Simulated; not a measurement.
`C[Se]B(F)Cl` + H₂ → `C[Se]BCl` + H–F at 600 K and 1 bar (hydrogenolysis of a B–F bond).

Computed with an electronic-structure code on PBE0-D4/def2-TZVP structures; ΔE is electronic, products minus reactants. CBS: MP2 limit from def2 TZ/QZ plus the TZ coupled-cluster correction, frozen cores. This one scheme is used for every species. For Se outer-core shells are correlated without core-valence functions, which leaves a few kJ/mol of doubt a bond. Scalar relativity is left out up to krypton. Each species was taken in one conformer, which may not be the lowest.

```csv
species,CCSD(T)/CBS energy (Eh),H − E (kJ/mol),S (J/(mol·K))
`C[Se]B(F)Cl`,-3025.05449,175.5,429.5
H₂,-1.17544,43.9,150.8
`C[Se]BCl`,-2925.79549,185.9,408.6
H–F,-100.39570,42.3,194.0
```

H − E and S are ideal-gas, rigid-rotor, harmonic terms from PBE0-D4/def2-TZVP, for one conformer and one mirror image of each species. For small species the MP2-based limit differs from directly extrapolated CCSD(T) by up to some mEh (0.8 for H₂); such offsets cancel only in part. 1 Eh = 2625.50 kJ/mol, R = 8.31446 J/(mol·K).

Q: By hand: ΔE, ΔH, ΔS and ΔG.

A: ΔE = (-2925.79549) + (-100.39570) − (-3025.05449) − (-1.17544) = 0.03874 Eh = 101.7 kJ/mol. Δ(H − E) = 185.9 + 42.3 − 175.5 − 43.9 = 8.8, so ΔH = 110.5 kJ/mol. ΔS = 408.6 + 194.0 − 429.5 − 150.8 = 22.3 J/(mol·K). ΔG = 110.5 − 600 × (22.3)/1000 = 97.1 kJ/mol.

Q: By hand: the equilibrium constant, and the temperature at which ΔG would vanish if ΔH and ΔS stayed fixed.

A: log₁₀ K = −ΔG/(RT ln 10) = -8.5. ΔG = 0 at ΔH/ΔS = 4955 K, far beyond where these terms or the molecules hold.

ΔH outweighs TΔS. A doubt of 5 kJ/mol in ΔE shifts log₁₀ K by 0.4 here. Other conformers and mirror images would add mixing entropy, several J/(mol·K) or more a flexible species. These are equilibria of isolated gas molecules and say nothing of rates. Largest T1 diagnostic: 0.012 (customary marks: 0.02 for closed shells, 0.045 for open ones).

Wall times of runs on species here (2 to 8 atoms): PBE0-D4/def2-TZVP relaxation (4 runs), 0.15 to 76 s each; PBE0-D4/def2-TZVP vibrational analysis (4 runs), 0.15 to 91 s each. They ran on 2 to 4 threads of Arm Neoverse V1 or Intel Xeon Platinum 8581C (where recorded). Some hosts were shared, and the program was a development build.
